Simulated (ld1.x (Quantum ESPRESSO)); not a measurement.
**potassium (K): TM pseudisation with LDA (PZ), scalar-relativistic reference atom.**

The input file (ld1.x (Quantum ESPRESSO) 7.5):

```
&input
   title='K', zed=19., rel=1, dft='PZ', iswitch=3,
   config='[Ar] 3d-2 4s0.5 4p0.5',
   nld=3, rlderiv=2.15, eminld=-5.0, emaxld=5.0, deld=0.02
 /
 &inputp
   pseudotype=2, tm=.true., lloc=0,
   nlcc=.true., new_core_ps=.true., rcore=1.70,
   file_pseudopw='K.UPF', file_wfcaegen='ae.wfc', file_wfcncgen='nc.wfc', file_beta='beta', file_chi='chi'
 /
3
3P  2  1   6.00   0.00  1.65  1.65  0.0
3D  3  2  -2.00   0.05  1.65  1.65  0.0
3S  1  0   2.00   0.00  1.95  1.95  0.0
 &test
   configts(1)='3s2 3p6 4s0.5 4p0.5'
 /
```

Command:

```bash
ld1.x < K.in > K.out
```

Resulting log (shortened: banner, matrices, multipoles, cross overlaps and the repeated all-electron block are left out):

```
Program LD1 v.7.5
     --------------------------- All-electron run ----------------------------

     K
     scalar relativistic calculation

     atomic number is 19.00
     dft =PZ   lsd =0 sic =0 latt =0  beta=0.20 tr2=1.0E-14
     Exchange-correlation= PZ
                           (   1   1   0   0   0   0   0)
     mesh =1165 r(mesh) = 100.03909 a.u. xmin = -7.00 dx = 0.01250
     1 Ry =  13.60569312 eV, c = 137.03599908

     n l     nl                  e(Ry)          e(Ha)          e(eV)
     1 0     1S 1( 2.00)      -258.1512      -129.0756     -3512.3261
     2 0     2S 1( 2.00)       -25.9476       -12.9738      -353.0345
     2 1     2P 1( 6.00)       -20.6387       -10.3193      -280.8038
     3 0     3S 1( 2.00)        -2.6419        -1.3210       -35.9450
     3 1     3P 1( 6.00)        -1.4400        -0.7200       -19.5923
     4 0     4S 1( 0.50)        -0.2049        -0.1025        -2.7880
     4 1     4P 1( 0.50)        -0.0852        -0.0426        -1.1598

     final scf error:  9.7E-15 reached in  24 iterations

     Etot =   -1201.053380 Ry,    -600.526690 Ha,  -16341.163708 eV

     Ekin =    1207.445860 Ry,     603.722930 Ha,   16428.137837 eV
     Encl =   -2860.425518 Ry,   -1430.212759 Ha,  -38918.071797 eV
     Eh   =     515.447672 Ry,     257.723836 Ha,    7013.022849 eV
     Exc  =     -63.521394 Ry,     -31.760697 Ha,    -864.252598 eV

     normalization and overlap integrals

     s(1S/1S) =  1.000000  <r> =   0.0812  <r2> =    0.0089  r(max) =   0.0533
     s(2S/2S) =  1.000000  <r> =   0.3890  <r2> =    0.1795  r(max) =   0.3184
     s(2P/2P) =  1.000000  <r> =   0.3512  <r2> =    0.1530  r(max) =   0.2640
     s(3S/3S) =  1.000000  <r> =   1.2700  <r2> =    1.8713  r(max) =   1.0704
     s(3P/3P) =  1.000000  <r> =   1.4353  <r2> =    2.4544  r(max) =   1.1538
     s(4S/4S) =  1.000000  <r> =   4.8421  <r2> =   27.1748  r(max) =   3.9771
     s(4P/4P) =  1.000000  <r> =   6.8901  <r2> =   55.0665  r(max) =   5.7148

     ------------------------ End of All-electron run ------------------------

     --------------------- Generating NC pseudopotential ---------------------

      Generating local pot.: lloc=0, matching radius rcloc =   1.9500

      Computing core charge for nlcc:

       r > 1.72 : true rho core
      Core charge pseudized with two Bessel functions
      Integrated core pseudo-charge :   0.93

      Wfc   3P  rcut= 1.658  Using Troullier-Martins method

      Wfc   3D  rcut= 1.658  Using Troullier-Martins method

     ------------------- End of pseudopotential generation -------------------

     Computing logarithmic derivative in   2.14219
     Computing logarithmic derivative in   2.14219
     Computing the partial wave expansion
       no projector for channel:   0
     R is outside the sphere for l=    1 j= 0.00
     R is outside the sphere for l=    2 j= 0.00

     ---------------------- Testing the pseudopotential ----------------------

     K
     scalar relativistic calculation

     atomic number is 19.00   valence charge is  9.00
     dft =PZ   lsd =0 sic =0 latt =0  beta=0.20 tr2=1.0E-14
     mesh =1165 r(mesh) = 100.03909 xmin = -7.00 dx = 0.01250

     n l     nl             e AE (Ry)        e PS (Ry)    De AE-PS (Ry)
     1 0     3S   1( 2.00)       -2.64191       -2.64191        0.00000
     2 1     3P   1( 6.00)       -1.44001       -1.44001        0.00001
     2 0     4S   1( 0.50)       -0.20492       -0.21865        0.01373  !
     3 1     4P   1( 0.50)       -0.08525       -0.08659        0.00134

     eps = 3.4E-15  iter = 19

     Etot =   -1201.053380 Ry,    -600.526690 Ha,  -16341.163708 eV
     Etotps =   -56.909888 Ry,     -28.454944 Ha,    -774.298476 eV

     Ekin =      19.735018 Ry,       9.867509 Ha,     268.508593 eV
     Encl =    -109.311603 Ry,     -54.655801 Ha,   -1487.260121 eV
     Ehrt =      45.262851 Ry,      22.631426 Ha,     615.832465 eV
     Ecxc =      -8.421485 Ry,      -4.210742 Ha,    -114.580135 eV
     (Ecc =      -0.124204 Ry,      -0.062102 Ha,      -1.689877 eV)
     Epseu=      -4.174670 Ry,      -2.087335 Ha,     -56.799279 eV

     ---------------------- End of pseudopotential test ----------------------
```

ld1.x takes every shell without a wave as core, so the model core holds the 4p, 4s electrons as well and exchange and correlation see them twice. This cancels in the reference configuration, but the file is broken for other ones, and its errors say nothing about a proper core correction.

Generation and configuration tests took about 2.5 s on one core of a shared server CPU.

Transferability test of the new file with ld1.x, input:

```
&input
   title='K', zed=19., rel=1, dft='PZ', iswitch=2,
   config='[Ar] 3d-2 4s0.5 4p0.5'
 /
 &test
   file_pseudo='K.UPF', nconf=9,
   configts(1)='3s2 3p6 4s0.5 4p0.5',
   configts(2)='3s2 3p6 4s1 4p0',
   configts(3)='3s2 3p6 4s0 4p0',
   configts(4)='3s2 3p6 4s0.5 4p0',
   configts(5)='3s1 3p6 4s1 4p0',
   configts(6)='3s2 3p6 4s0 4p1',
   configts(7)='3s2 3p5 4s1 4p0',
   configts(8)='3s2 3p6 4s0.5 4p0.5', lsdts(8)=1,
   configts(9)='3s2 3p6 4s1 4p0', lsdts(9)=1
 /
```

```bash
ld1.x < K.test.in > K.test.out
```

Pseudopotential blocks of its output, shortened (energy terms left out):

```
     ---------------------- Testing the pseudopotential ----------------------

     n l     nl             e AE (Ry)        e PS (Ry)    De AE-PS (Ry)
     1 0     3S   1( 2.00)       -2.64191       -2.64191        0.00000
     2 1     3P   1( 6.00)       -1.44001       -1.44001        0.00001
     2 0     4S   1( 0.50)       -0.20492       -0.21865        0.01373  !
     3 1     4P   1( 0.50)       -0.08525       -0.08659        0.00134

     eps = 4.1E-15  iter = 19

     Etot =   -1201.053380 Ry,    -600.526690 Ha,  -16341.163708 eV
     Etotps =   -56.909888 Ry,     -28.454944 Ha,    -774.298476 eV

     ---------------------- End of pseudopotential test ----------------------

          ---------------------- Testing the pseudopotential ----------------------

     n l     nl             e AE (Ry)        e PS (Ry)    De AE-PS (Ry)
     1 0     3S   1( 2.00)       -2.58536       -2.58130       -0.00407
     2 1     3P   1( 6.00)       -1.38432       -1.38062       -0.00370
     2 0     4S   1( 1.00)       -0.17862       -0.18929        0.01067  !
     3 1     4P   1( 0.00)       -0.06162       -0.06622        0.00460

     eps = 9.7E-16  iter = 19

     Etot =   -1201.112382 Ry,    -600.556191 Ha,  -16341.966482 eV
     Etotps =   -56.973661 Ry,     -28.486831 Ha,    -775.166148 eV
     dEtot_ae =      -0.059003 Ry
     dEtot_ps =      -0.063773 Ry,   Delta E=       0.004770 Ry

     ---------------------- End of pseudopotential test ----------------------

          ---------------------- Testing the pseudopotential ----------------------

     n l     nl             e AE (Ry)        e PS (Ry)    De AE-PS (Ry)
     1 0     3S   1( 2.00)       -3.03963       -3.05789        0.01825  !
     2 1     3P   1( 6.00)       -1.83531       -1.85295        0.01764  !
     2 0     4S   1( 0.00)       -0.45027       -0.53660        0.08633  !
     3 1     4P   1( 0.00)       -0.26759       -0.15493       -0.11265  !

     eps = 6.4E-15  iter = 22

     Etot =   -1200.788503 Ry,    -600.394251 Ha,  -16337.559875 eV
     Etotps =   -56.615954 Ry,     -28.307977 Ha,    -770.299301 eV
     dEtot_ae =       0.264877 Ry
     dEtot_ps =       0.293934 Ry,   Delta E=      -0.029057 Ry

     ---------------------- End of pseudopotential test ----------------------

          ---------------------- Testing the pseudopotential ----------------------

     n l     nl             e AE (Ry)        e PS (Ry)    De AE-PS (Ry)
     1 0     3S   1( 2.00)       -2.79702       -2.80312        0.00611  !
     2 1     3P   1( 6.00)       -1.59482       -1.60084        0.00602  !
     2 0     4S   1( 0.50)       -0.32557       -0.35507        0.02950  !
     3 1     4P   1( 0.00)       -0.18115       -0.20272        0.02157  !

     eps = 8.0E-16  iter = 21

     Etot =   -1200.986717 Ry,    -600.493358 Ha,  -16340.256716 eV
     Etotps =   -56.838389 Ry,     -28.419195 Ha,    -773.325683 eV
     dEtot_ae =       0.066663 Ry
     dEtot_ps =       0.071499 Ry,   Delta E=      -0.004836 Ry

     ---------------------- End of pseudopotential test ----------------------

          ---------------------- Testing the pseudopotential ----------------------

     n l     nl             e AE (Ry)        e PS (Ry)    De AE-PS (Ry)
     1 0     3S   1( 1.00)       -3.58866       -3.57051       -0.01815  !
     2 1     3P   1( 6.00)       -2.34685       -2.32393       -0.02292  !
     2 0     4S   1( 1.00)       -0.65068       -0.68597        0.03530  !
     3 1     4P   1( 0.00)       -0.43570       -0.44557        0.00987  !

     eps = 4.8E-15  iter = 10

     Etot =   -1198.038013 Ry,    -599.019006 Ha,  -16300.137552 eV
     Etotps =   -53.909811 Ry,     -26.954905 Ha,    -733.480340 eV
     dEtot_ae =       3.015367 Ry
     dEtot_ps =       3.000078 Ry,   Delta E=       0.015289 Ry

     ---------------------- End of pseudopotential test ----------------------

          ---------------------- Testing the pseudopotential ----------------------

     n l     nl             e AE (Ry)        e PS (Ry)    De AE-PS (Ry)
     1 0     3S   1( 2.00)       -2.69592       -2.70031        0.00439
     2 1     3P   1( 6.00)       -1.49305       -1.49700        0.00395
     2 0     4S   1( 0.00)       -0.22728       -0.24502        0.01775  !
     3 1     4P   1( 1.00)       -0.10366       -0.10431        0.00065

     eps = 1.5E-15  iter = 21

     Etot =   -1200.992548 Ry,    -600.496274 Ha,  -16340.336054 eV
     Etotps =   -56.841669 Ry,     -28.420835 Ha,    -773.370306 eV
     dEtot_ae =       0.060831 Ry
     dEtot_ps =       0.068219 Ry,   Delta E=      -0.007388 Ry

     ---------------------- End of pseudopotential test ----------------------

          ---------------------- Testing the pseudopotential ----------------------

     n l     nl             e AE (Ry)        e PS (Ry)    De AE-PS (Ry)
     1 0     3S   1( 2.00)       -3.54905       -3.52436       -0.02468  !
     2 1     3P   1( 5.00)       -2.31156       -2.28612       -0.02544  !
     2 0     4S   1( 1.00)       -0.64670       -0.67969        0.03299  !
     3 1     4P   1( 0.00)       -0.43359       -0.44309        0.00950  !

     eps = 6.7E-16  iter = 14

     Etot =   -1199.277672 Ry,    -599.638836 Ha,  -16317.003975 eV
     Etotps =   -55.152276 Ry,     -27.576138 Ha,    -750.384944 eV
     dEtot_ae =       1.775708 Ry
     dEtot_ps =       1.757612 Ry,   Delta E=       0.018095 Ry

     ---------------------- End of pseudopotential test ----------------------

          ---------------------- Testing the pseudopotential ----------------------

     n l     nl             e AE (Ry)        e PS (Ry)    De AE-PS (Ry)
     1 0     3S   1( 1.00)       -2.63688       -2.63966        0.00278
     2 1     3P   1( 3.00)       -1.43560       -1.43796        0.00236
     2 0     4S   1( 0.50)       -0.21695       -0.22791        0.01096  !
     3 1     4P   1( 0.50)       -0.09437       -0.09347       -0.00089
     1 0     3S   2( 1.00)       -2.63443       -2.63534        0.00091
     2 1     3P   2( 3.00)       -1.43194       -1.43332        0.00138
     2 0     4S   2( 0.00)       -0.17102       -0.20160        0.03058  !
     3 1     4P   2( 0.00)       -0.05576       -0.07249        0.01673  !

     eps = 4.2E-15  iter = 21

     Etot =   -1201.061686 Ry,    -600.530843 Ha,  -16341.276726 eV
     Etotps =   -56.915513 Ry,     -28.457757 Ha,    -774.375005 eV
     dEtot_ae =      -0.008307 Ry
     dEtot_ps =      -0.005625 Ry,   Delta E=      -0.002682 Ry

     ---------------------- End of pseudopotential test ----------------------

          ---------------------- Testing the pseudopotential ----------------------

     n l     nl             e AE (Ry)        e PS (Ry)    De AE-PS (Ry)
     1 0     3S   1( 1.00)       -2.58163       -2.57971       -0.00192
     2 1     3P   1( 3.00)       -1.38151       -1.37931       -0.00221
     2 0     4S   1( 1.00)       -0.19293       -0.20051        0.00758  !
     3 1     4P   1( 0.00)       -0.07094       -0.07286        0.00192
     1 0     3S   2( 1.00)       -2.57846       -2.57374       -0.00472
     2 1     3P   2( 3.00)       -1.37649       -1.37290       -0.00359
     2 0     4S   2( 0.00)       -0.14253       -0.17049        0.02796  !
     3 1     4P   2( 0.00)       -0.03425       -0.01028       -0.02398  !

     eps = 8.8E-15  iter = 21

     Etot =   -1201.122688 Ry,    -600.561344 Ha,  -16342.106695 eV
     Etotps =   -56.981034 Ry,     -28.490517 Ha,    -775.266463 eV
     dEtot_ae =      -0.069308 Ry
     dEtot_ps =      -0.071146 Ry,   Delta E=       0.001837 Ry

     ---------------------- End of pseudopotential test ----------------------
```
